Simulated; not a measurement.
Harmonic frequencies (cm⁻¹) at PBE0-D4/def2-TZVP from the program: 181, 367, 412, 503, 508, 577, 736, 849, 1563, 1985, 3610, 3703.

Each molecule was computed in one conformer, which needn't be the lowest.

(1) Which molecule is it?
A. `C[Se][Al]([F])[Cl]`
B. `C[O][Al]([F])[Br]`
C. `[CH3][AlH][OH]`
D. `[NH2][AlH][Cl]`

## Answers

(1) D.

Wall times of runs on species here: PBE0-D4/def2-TZVP vibrational analysis (4 runs), 23 s to 2.3 min each. They ran on 2 to 4 threads (processor not recorded). Development build of the program.
